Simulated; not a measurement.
Input (PBE0/STO-3G):

Input:
```yaml
crystal:
  periodic: [false, false, false]
  atoms:
    - {symbol: Sc, position_ang: [-0.70649923, 0.09637345, 0.16967605]}
    - {symbol: Cl, position_ang: [0.31674620, 1.28546962, -1.36681579]}
    - {symbol: Cl, position_ang: [0.55598815, -1.40451918, 1.15721597]}
basis:
  gaussian:
    orbitals: STO-3G
hamiltonian:
  xc: {name: PBE0}
total_charge: 1
```

Output:

```
Functional definition: PBE0
integrals: 0.01 GiB planned
416 factors; integrals over basis functions are off by at most 1.2e-4 eV
mean field: 0.11 GiB planned
mean field evaluation 1: about -45244.9333 eV, gradient 2.5e1 eV
mean field evaluation 2: about -45241.4879 eV, gradient 4.2e1 eV
mean field evaluation 4: about -45248.5089 eV, gradient 9.2e-2 eV
mean field evaluation 8: about -45248.4971 eV, gradient 1.7e-3 eV
mean field -45248.49706158 eV, -1662.8515964802 hartree, gradient 7.0e-6 eV, S^2 0.000000; 0 other end points of the search recorded, 0 dependent functions left out
reference -45248.49708867 eV, -1662.8515974758 hartree; 27, 27 occupied and 9, 9 virtual orbitals, 416 factors
Total energy: -45248.49708867 eV, -1662.8515974758 hartree
```
